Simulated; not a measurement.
A short molecular-dynamics run on MnN hexadecafluorophthalocyanine (MnC₃₂N₉F₁₆).

```yaml
crystal:
  periodic: [false, false, false]
  atoms:
    - {symbol: F, position_ang: [-6.030474, 5.013928, -0.116127]}
    - {symbol: C, position_ang: [-5.338013, 3.875831, -0.087846]}
    - {symbol: C, position_ang: [-6.041543, 2.648757, -0.090790]}
    - {symbol: F, position_ang: [-7.373490, 2.671477, -0.121810]}
    - {symbol: C, position_ang: [-5.356345, 1.419965, -0.060103]}
    - {symbol: F, position_ang: [-6.055208, 0.288956, -0.067196]}
    - {symbol: C, position_ang: [-3.956711, 1.451742, -0.019260]}
    - {symbol: C, position_ang: [-3.251910, 2.681049, -0.016505]}
    - {symbol: C, position_ang: [-3.931465, 3.905150, -0.054270]}
    - {symbol: F, position_ang: [-3.308403, 5.079645, -0.055565]}
    - {symbol: C, position_ang: [-1.835993, 2.341593, 0.026724]}
    - {symbol: N, position_ang: [-0.885232, 3.261047, 0.029644]}
    - {symbol: C, position_ang: [0.399779, 2.947721, 0.026511]}
    - {symbol: N, position_ang: [0.966723, 1.688056, 0.046842]}
    - {symbol: C, position_ang: [2.340260, 1.835117, 0.023874]}
    - {symbol: N, position_ang: [3.259746, 0.884378, 0.024947]}
    - {symbol: C, position_ang: [2.946461, -0.400616, 0.022481]}
    - {symbol: N, position_ang: [1.686744, -0.967469, 0.043599]}
    - {symbol: C, position_ang: [1.833747, -2.340964, 0.020827]}
    - {symbol: N, position_ang: [0.882987, -3.260486, 0.022337]}
    - {symbol: C, position_ang: [-0.402002, -2.947211, 0.020631]}
    - {symbol: N, position_ang: [-0.968868, -1.687510, 0.043022]}
    - {symbol: C, position_ang: [-2.342383, -1.834611, 0.021450]}
    - {symbol: N, position_ang: [-3.261889, -0.883880, 0.023912]}
    - {symbol: C, position_ang: [-2.948583, 0.401144, 0.023116]}
    - {symbol: N, position_ang: [-1.688913, 0.968033, 0.046354]}
    - {symbol: C, position_ang: [-2.681796, -3.250566, -0.022006]}
    - {symbol: C, position_ang: [-3.905826, -3.930200, -0.060651]}
    - {symbol: F, position_ang: [-5.080362, -3.307206, -0.064288]}
    - {symbol: C, position_ang: [-3.876448, -5.336795, -0.092273]}
    - {symbol: F, position_ang: [-5.014511, -6.029297, -0.120866]}
    - {symbol: C, position_ang: [-2.649397, -6.040351, -0.092706]}
    - {symbol: F, position_ang: [-2.672104, -7.372339, -0.121920]}
    - {symbol: C, position_ang: [-1.420653, -5.355098, -0.061498]}
    - {symbol: F, position_ang: [-0.289630, -6.053970, -0.065802]}
    - {symbol: C, position_ang: [-1.452509, -3.955413, -0.022485]}
    - {symbol: C, position_ang: [3.249686, -2.680374, -0.022235]}
    - {symbol: C, position_ang: [3.929199, -3.904425, -0.062009]}
    - {symbol: F, position_ang: [3.305993, -5.078834, -0.067058]}
    - {symbol: C, position_ang: [5.335797, -3.875195, -0.093089]}
    - {symbol: F, position_ang: [6.028141, -5.013312, -0.123020]}
    - {symbol: C, position_ang: [6.039490, -2.648212, -0.091960]}
    - {symbol: F, position_ang: [7.371482, -2.671038, -0.120578]}
    - {symbol: C, position_ang: [5.354352, -1.419429, -0.059650]}
    - {symbol: F, position_ang: [6.053294, -0.288451, -0.062604]}
    - {symbol: C, position_ang: [3.954649, -1.451152, -0.021089]}
    - {symbol: C, position_ang: [2.679642, 3.251099, -0.019167]}
    - {symbol: C, position_ang: [3.903571, 3.930789, -0.060538]}
    - {symbol: F, position_ang: [5.078048, 3.307715, -0.066948]}
    - {symbol: C, position_ang: [3.874163, 5.337382, -0.092351]}
    - {symbol: F, position_ang: [5.012161, 6.029858, -0.123787]}
    - {symbol: C, position_ang: [2.647074, 6.040870, -0.090224]}
    - {symbol: F, position_ang: [2.669584, 7.372846, -0.119865]}
    - {symbol: C, position_ang: [1.418444, 5.355517, -0.056415]}
    - {symbol: F, position_ang: [0.287300, 6.054210, -0.058654]}
    - {symbol: C, position_ang: [1.450328, 3.955871, -0.017198]}
    - {symbol: Mn, position_ang: [-0.001021, -0.000229, 0.456811]}
    - {symbol: N, position_ang: [-0.000766, -0.002309, 1.951721]}
basis:
  gaussian: {orbitals: def2-SVP, fitting: {mean_field: def2-universal-jkfit}}
hamiltonian: {xc: {name: revPBE}, dispersion: d3bj}
md: {timestep: 1 fs, n_steps: 12, ensemble: nve, temperature: 500, initial_velocities: maxwell_boltzmann, seed: 399}
scf: {omitted_lower_state_checks: [starts]}
```

```sh
$ dft run in.yaml --threads 4 --pin off --events-out ev --progress --plain --max-ram 46080MiB --backend cuda --devices 0, --max-vram 37GiB
```

```
step  time (fs)  potential energy (eV)  kinetic (eV)  T (K)  conserved (eV)
   0        0.0           -121289.7748        3.6193    500    -121286.1556
   1        1.0           -121289.6820        3.5280    487    -121286.1540
   2        2.0           -121289.4183        3.2683    452    -121286.1500
   3        3.0           -121289.0457        2.9009    401    -121286.1448
   4        4.0           -121288.6461        2.5063    346    -121286.1398
   5        5.0           -121288.2988        2.1625    299    -121286.1363
   6        6.0           -121288.0589        1.9237    266    -121286.1352
   7        7.0           -121287.9445        1.8082    250    -121286.1364
   8        8.0           -121287.9372        1.7980    248    -121286.1392
   9        9.0           -121287.9930        1.8506    256    -121286.1424
  10       10.0           -121288.0597        1.9145    264    -121286.1452
  11       11.0           -121288.0930        1.9463    269    -121286.1468
  12       12.0           -121288.0675        1.9206    265    -121286.1469
```

Velocities are drawn at the set temperature; a run this short doesn't reach equilibrium.

Frames (Å, forces in eV/Å):

```xyz
58
time=0.0 fs
F    -6.030    5.014   -0.116   -0.139    0.232   -0.009
C    -5.338    3.876   -0.088    0.014   -0.043    0.000
C    -6.042    2.649   -0.091    0.044    0.010    0.001
F    -7.373    2.671   -0.122   -0.271    0.003   -0.009
C    -5.356    1.420   -0.060    0.023    0.041   -0.002
F    -6.055    0.289   -0.067   -0.140   -0.226    0.000
C    -3.957    1.452   -0.019   -0.104   -0.080    0.005
C    -3.252    2.681   -0.017    0.017    0.130    0.005
C    -3.931    3.905   -0.054   -0.024   -0.040   -0.002
F    -3.308    5.080   -0.056    0.124    0.235    0.001
C    -1.836    2.342    0.027    0.055    0.156   -0.003
N    -0.885    3.261    0.030   -0.041    0.154    0.008
C     0.400    2.948    0.027   -0.127    0.108   -0.001
N     0.967    1.688    0.047   -0.060   -0.106   -0.024
C     2.340    1.835    0.024    0.157   -0.054   -0.002
N     3.260    0.884    0.025    0.154    0.042    0.007
C     2.946   -0.401    0.022    0.108    0.127   -0.002
N     1.687   -0.967    0.044   -0.105    0.060   -0.024
C     1.834   -2.341    0.021   -0.055   -0.158   -0.001
N     0.883   -3.260    0.022    0.044   -0.153    0.006
C    -0.402   -2.947    0.021    0.128   -0.107   -0.001
N    -0.969   -1.688    0.043    0.060    0.104   -0.025
C    -2.342   -1.835    0.021   -0.157    0.055   -0.002
N    -3.262   -0.884    0.024   -0.154   -0.041    0.006
C    -2.949    0.401    0.023   -0.107   -0.128   -0.001
N    -1.689    0.968    0.046    0.105   -0.061   -0.024
C    -2.682   -3.251   -0.022   -0.130    0.017    0.005
C    -3.906   -3.930   -0.061    0.040   -0.024   -0.002
F    -5.080   -3.307   -0.064   -0.234    0.124    0.001
C    -3.876   -5.337   -0.092    0.043    0.014    0.000
F    -5.015   -6.029   -0.121   -0.232   -0.139   -0.009
C    -2.649   -6.040   -0.093   -0.010    0.044    0.000
F    -2.672   -7.372   -0.122   -0.003   -0.270   -0.009
C    -1.421   -5.355   -0.061   -0.041    0.023   -0.002
F    -0.290   -6.054   -0.066    0.225   -0.140    0.000
C    -1.453   -3.955   -0.022    0.080   -0.103    0.005
C     3.250   -2.680   -0.022   -0.017   -0.130    0.005
C     3.929   -3.904   -0.062    0.024    0.040   -0.001
F     3.306   -5.079   -0.067   -0.124   -0.235    0.000
C     5.336   -3.875   -0.093   -0.014    0.043   -0.001
F     6.028   -5.013   -0.123    0.139   -0.232   -0.009
C     6.039   -2.648   -0.092   -0.045   -0.010    0.000
F     7.371   -2.671   -0.121    0.271   -0.003   -0.009
C     5.354   -1.419   -0.060   -0.023   -0.041   -0.002
F     6.053   -0.288   -0.063    0.140    0.226    0.000
C     3.955   -1.451   -0.021    0.102    0.080    0.004
C     2.680    3.251   -0.019    0.129   -0.018    0.004
C     3.904    3.931   -0.061   -0.040    0.023   -0.001
F     5.078    3.308   -0.067    0.235   -0.124    0.000
C     3.874    5.337   -0.092   -0.044   -0.014    0.000
F     5.012    6.030   -0.124    0.232    0.139   -0.009
C     2.647    6.041   -0.090    0.009   -0.045   -0.001
F     2.670    7.373   -0.120    0.003    0.271   -0.009
C     1.418    5.356   -0.056    0.040   -0.022   -0.001
F     0.287    6.054   -0.059   -0.225    0.141    0.000
C     1.450    3.956   -0.017   -0.080    0.104    0.004
Mn   -0.001    0.000    0.457    0.000    0.000   -0.087
N    -0.001   -0.002    1.952    0.000    0.001    0.216
58
time=6.0 fs
F    -6.033    5.039   -0.123    0.429   -0.495    0.147
C    -5.327    3.882   -0.045    0.140    1.424   -0.300
C    -6.032    2.683   -0.055   -1.577   -0.840   -0.313
F    -7.402    2.695   -0.147    1.324    0.038    0.207
C    -5.341    1.459   -0.052   -0.658   -2.256    0.192
F    -6.052    0.269   -0.068    0.675    1.615   -0.027
C    -3.938    1.444   -0.001   -1.620    1.308   -0.182
C    -3.255    2.685    0.000    0.596    0.584   -0.495
C    -3.898    3.933   -0.056   -2.356   -2.580    0.308
F    -3.348    5.083   -0.071    1.608    2.336   -0.096
C    -1.838    2.334   -0.034    0.070    1.562    1.405
N    -0.888    3.260    0.068   -1.118    0.357   -0.706
C     0.383    2.947    0.033    0.218    0.297    0.411
N     0.917    1.705    0.065    1.547   -1.752   -0.165
C     2.317    1.819    0.066    0.697   -1.554   -0.353
N     3.263    0.857    0.050   -1.313    0.211   -0.181
C     2.922   -0.435   -0.001   -0.109    1.850    0.850
N     1.660   -0.997    0.094    0.975    0.360   -0.708
C     1.854   -2.354    0.029    0.068   -0.526    0.064
N     0.895   -3.253    0.019    1.077   -0.463    0.126
C    -0.363   -2.932    0.043   -2.168   -0.302    0.005
N    -1.025   -1.710    0.053    2.827    1.788   -0.088
C    -2.366   -1.820   -0.010   -0.332   -0.185    0.340
N    -3.269   -0.854    0.001   -0.316   -0.398   -0.142
C    -2.939    0.416    0.010   -0.760   -0.594    0.350
N    -1.714    0.994    0.084    1.765   -1.143   -0.836
C    -2.688   -3.203   -0.022    1.047   -3.323   -0.183
C    -3.883   -3.964   -0.115    0.153    3.882    0.782
F    -5.061   -3.313   -0.027    0.069   -0.489   -0.308
C    -3.825   -5.314   -0.063   -2.365   -2.447   -0.585
F    -5.007   -6.006   -0.101    0.793    0.287    0.165
C    -2.639   -6.031   -0.152    0.367   -0.715    0.408
F    -2.678   -7.362   -0.135    0.016   -0.200   -0.166
C    -1.433   -5.353   -0.069    3.134   -0.249    0.192
F    -0.248   -6.103   -0.069   -1.755    1.001   -0.021
C    -1.388   -3.947    0.020   -2.928    0.119   -0.555
C     3.288   -2.686   -0.027   -0.773    0.342    0.087
C     3.972   -3.900   -0.075   -0.856   -1.656    0.139
F     3.284   -5.080   -0.050    0.665    0.836   -0.111
C     5.377   -3.906   -0.096   -0.022   -0.415    0.072
F     6.084   -5.087   -0.144   -0.713    1.705    0.061
C     5.994   -2.623   -0.068    1.619   -1.296   -0.032
F     7.342   -2.626   -0.121   -0.142    0.216    0.028
C     5.327   -1.390    0.001    0.615   -0.610   -0.592
F     6.071   -0.308   -0.107    0.244    0.864    0.220
C     3.948   -1.429   -0.013   -0.307   -0.888   -0.103
C     2.706    3.189   -0.019   -2.354    1.534    0.352
C     3.890    3.906   -0.090    0.923   -0.584    0.364
F     5.067    3.305   -0.042    0.834   -0.489   -0.152
C     3.880    5.285   -0.080   -0.382    2.945   -0.568
F     5.003    6.047   -0.159   -0.255   -0.882    0.213
C     2.657    6.044   -0.124   -0.053    0.517    0.466
F     2.657    7.418   -0.068    0.332   -1.446   -0.261
C     1.428    5.374   -0.082    0.514   -2.706    0.269
F     0.295    6.031   -0.098   -0.786    0.618    0.007
C     1.448    3.906    0.014    1.297    2.966   -0.637
Mn   -0.016   -0.004    0.435   -0.613   -0.014   -0.603
N    -0.014    0.005    1.913   -0.006   -0.062    1.236
58
time=12.0 fs
F    -6.029    5.057   -0.128    0.475   -0.148    0.222
C    -5.318    3.919   -0.011   -1.739   -0.784   -0.455
C    -6.058    2.697   -0.028    0.187   -0.666   -0.427
F    -7.409    2.718   -0.168    0.936    0.017    0.302
C    -5.346    1.445   -0.038   -1.452   -0.134    0.246
F    -6.038    0.275   -0.069    0.322    0.919   -0.027
C    -3.956    1.468    0.012   -0.027    0.524   -0.229
C    -3.245    2.701    0.004   -0.199   -0.387   -0.526
C    -3.921    3.906   -0.050   -0.353    1.394    0.280
F    -3.363    5.120   -0.088    0.621   -0.046   -0.079
C    -1.839    2.362   -0.056   -0.418   -0.356    1.906
N    -0.911    3.270    0.091    0.843    0.997   -0.883
C     0.373    2.954    0.051    0.494    0.186    0.452
N     0.901    1.685    0.079    1.365   -0.644   -0.227
C     2.309    1.770    0.098   -0.577    1.042   -0.578
N     3.238    0.835    0.070   -0.388    0.634   -0.214
C     2.895   -0.427   -0.001    0.184   -0.414    1.103
N     1.655   -1.018    0.127    0.951    0.614   -1.020
C     1.877   -2.378    0.039   -0.030    0.313    0.105
N     0.925   -3.257    0.018   -1.588   -0.941    0.254
C    -0.375   -2.926    0.065   -0.152   -0.182   -0.108
N    -1.020   -1.694    0.061    1.408    1.063   -0.298
C    -2.395   -1.812   -0.031    1.189   -0.746    0.587
N    -3.284   -0.835   -0.024   -0.336   -1.451   -0.144
C    -2.949    0.421    0.007   -0.288    0.882    0.457
N    -1.703    0.996    0.101    0.399   -0.443   -1.413
C    -2.667   -3.235   -0.026    0.734   -0.232   -0.214
C    -3.858   -3.913   -0.147   -0.633   -1.463    1.275
F    -5.041   -3.325    0.006   -0.323    0.296   -0.439
C    -3.830   -5.342   -0.052   -0.018    1.469   -1.187
F    -4.988   -5.980   -0.077   -0.427   -0.584    0.192
C    -2.619   -6.037   -0.200    0.431    0.450    0.963
F    -2.683   -7.357   -0.151    0.266   -0.830   -0.280
C    -1.370   -5.358   -0.071    0.451   -0.266    0.070
F    -0.235   -6.134   -0.072   -1.145    1.094    0.014
C    -1.397   -3.939    0.048   -1.016   -1.079   -0.812
C     3.308   -2.687   -0.029   -0.350   -0.858    0.070
C     3.994   -3.935   -0.084   -0.513   -0.039    0.294
F     3.273   -5.068   -0.034    0.487    0.141   -0.185
C     5.416   -3.947   -0.098   -0.876   -0.004    0.143
F     6.129   -5.133   -0.164   -0.791    2.022    0.110
C     5.988   -2.630   -0.044    0.828   -0.969   -0.009
F     7.313   -2.577   -0.122    0.857    0.065   -0.003
C     5.317   -1.378    0.045    0.854   -1.143   -1.036
F     6.092   -0.314   -0.147   -0.174    0.503    0.429
C     3.934   -1.427   -0.007    0.216   -0.296   -0.119
C     2.678    3.166   -0.010    0.093    1.333    0.394
C     3.896    3.871   -0.110   -0.516    1.080    0.660
F     5.070    3.294   -0.020    1.011   -0.651   -0.221
C     3.875    5.305   -0.083   -0.361    0.823   -0.836
F     4.991    6.051   -0.190    0.252   -0.651    0.301
C     2.665    6.060   -0.145   -0.488    0.113    0.798
F     2.649    7.438   -0.021    0.236   -1.884   -0.499
C     1.448    5.329   -0.100   -0.277    0.628    0.199
F     0.292    6.016   -0.137    0.287   -0.247    0.071
C     1.475    3.927    0.028   -0.581    0.142   -0.634
Mn   -0.034   -0.007    0.410   -0.317   -0.094    0.674
N    -0.028    0.010    1.902   -0.026   -0.112    0.533
```

It took 1.9 min on 4 threads of AMD EPYC 7R13 on a shared host and a share (37 GiB) of an NVIDIA H100 80GB HBM3, peak host memory 1.4 GiB.
